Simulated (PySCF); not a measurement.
Geometry:
```tsv
atom	x (Å)	y (Å)	z (Å)
In1	-0.240	1.047	1.712
Cl2	1.345	-0.476	2.554
Cl3	-1.226	2.822	2.855
S4	-2.041	-0.372	0.579
C5	-1.261	-2.028	0.581
In6	-1.097	0.663	-1.565
Cl7	-2.648	2.184	-2.408
Cl8	-0.106	-1.145	-2.696
S9	0.829	1.917	-0.447
C10	2.233	0.765	-0.678
H11	-0.177	-1.966	0.743
H12	-1.719	-2.592	1.403
H13	-1.472	-2.514	-0.379
H14	2.875	1.203	-1.452
H15	2.779	0.683	0.270
H16	1.891	-0.225	-1.004
```

- shieldings: GIAO B3LYP/pcSseg-1 (def2-TZVP on In)
- PBE0-D3(BJ)/def2-SVP structure
- code: PySCF
- scalar relativity only through the core potential, a single conformation, no solvent, equivalent nuclei averaged

Referencing at the same level of theory: TMS for 13C, 1H; 35Cl against HCl; 33S against CS2.

```
                  atoms  nucleus  count  δ (ppm)
                  S4/S9      33S      2        ?
                 C5/C10      13C      2     17.8
H11/H12/H13/H14/H15/H16       1H      6     2.62
        Cl2/Cl3/Cl7/Cl8     35Cl      4        ?
```

**Question.** Complete the table.

**Answer.** 
- Cl2/Cl3/Cl7/Cl8: -17 ppm, chlorine bonded to In
- S4/S9: -24 ppm, sulfur bonded to C, 2 In

In is described by an effective core potential, so it has no shielding of its own here; spin–orbit effects on the atoms bonded to it, which can be large, are absent, and the values of these neighbours are rough. Shifts are as computed, not scaled to solution data. Of 1309 compounds with measured shifts, 239 miss one by over three times the rms of a fit or turn the order of signals round; such compounds aren't used in these exercises. The averaged Cl atoms aren't alike in the static structure (σ from 909 to 986 ppm); the average presumes fast exchange among these sites.

The B3LYP/pcSseg-1 In:def2-TZVP NMR shielding run behind this (16 atoms in its input) took 3.4 min of wall time on one thread of Arm Neoverse N1, with a peak memory of 1.7 GiB. The host was shared, so the time is rough.
